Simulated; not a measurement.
**The HOMO–LUMO gap down a group: C to Sn**

One atom is swapped for its congeners: C4H10 `CC(C)C`; SiH(CH3)3 (trimethylsilane); GeH(CH3)3; SnH(CH3)3. All are singlets with charge 0.

Shapes, held fixed at every level: PBE0-D4/def2-TZVP. Programs: an electronic-structure code. Values in eV.

Q: How should the HOMO–LUMO gap change along the series?

A: At wB97M-V/def2-TZVPP the HOMO–LUMO gap falls at every step, from 13.89 to 11.98 eV. Every level shows the same order. For atoms past krypton def2 sets carry core potentials with scalar relativity. Relativity is left out for Ge unless named. Orbital gaps aren't excitation energies, and the LUMO depends on the basis.

```tsv
level	C4H10	SiH(CH3)3	GeH(CH3)3	SnH(CH3)3
SPW92/def2-TZVPP	7.82	7.52	7.37	6.65
PBE-D4/def2-TZVPP	7.97	7.56	7.36	6.62
r2SCAN-D4/def2-TZVPP	9.04	8.67	8.43	7.43
r2SCAN0-D4/def2-TZVPP	10.84	10.38	10.08	9.20
wB97X-V/def2-TZVPP	14.44	13.85	13.52	12.60
wB97M-V/def2-TZVPP	13.89	13.27	12.95	11.98
```

Timing: 24 timed runs behind this (inputs of 14 atoms) took 0.85 to 19 s of wall time each (median 3.7 s), on 4 threads of Intel Xeon 6975P-C or Intel Xeon Platinum 8488C (where recorded). Some hosts were shared, and the program was a development build.
